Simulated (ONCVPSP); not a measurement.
# LDA (Perdew-Wang 92) ONCV dataset for tungsten, scalar-relativistic all-electron reference.

W (Z = 74), optimised norm-conserving Vanderbilt (ONCV), made with ONCVPSP 4.0.1 (LDA (Perdew-Wang 92), scalar-relativistic). Core [Kr] 4d10 4f14, reference 5s2 5p6 5d4 6s2. Waves: 5s+6s: rc 2.05 bohr, ncon 4, nbas 7, qcut 6.8 1/bohr, 2 projectors; 5p: rc 1.25 bohr, ncon 4, nbas 9, qcut 6.1 1/bohr, 2 projectors, debl 1.4 Ha; 5d: rc 2.10 bohr, ncon 4, nbas 9, qcut 7 1/bohr, 2 projectors, debl 3.8 Ha; f scattering state at 0.36 Ha: rc 1.70 bohr, ncon 5, nbas 9, qcut 6.7 1/bohr, 2 projectors, debl 2.1 Ha. Local part: polynomial inside 1.00 bohr (lpopt 2, dvloc0 6 Ha). Core correction: Teter function, fcfact 5.25, rcfact 1.25.

All-electron outer shells of the reference configuration (LDA (PZ), scalar-relativistic, ld1.x):

| shell | level (eV) | outermost node (bohr) | outermost maximum (bohr) |
| --- | --- | --- | --- |
| 5s | -79.30 | 0.53 | 0.96 |
| 5p | -43.38 | 0.57 | 1.09 |
| 4f | -33.46 | – | 0.43 |
| 6s | -5.91 | 1.28 | 2.64 |
| 5d | -4.68 | 0.63 | 1.50 |

(1) Is a potential produced?

## Answers

(1) No. ONCVPSP 4.0.1 stopped with "ERROR pspot: first pseudo wave function has node, program will stop": the optimised pseudo-wave of the first projector has a node, so the radial equation cannot be inverted for a potential. It happened in the f channel.

The ONCVPSP run behind this lasted 2.6 s of wall time on one thread (processor not recorded). Launch command: `oncvpsp.x < W.dat > W.out`.
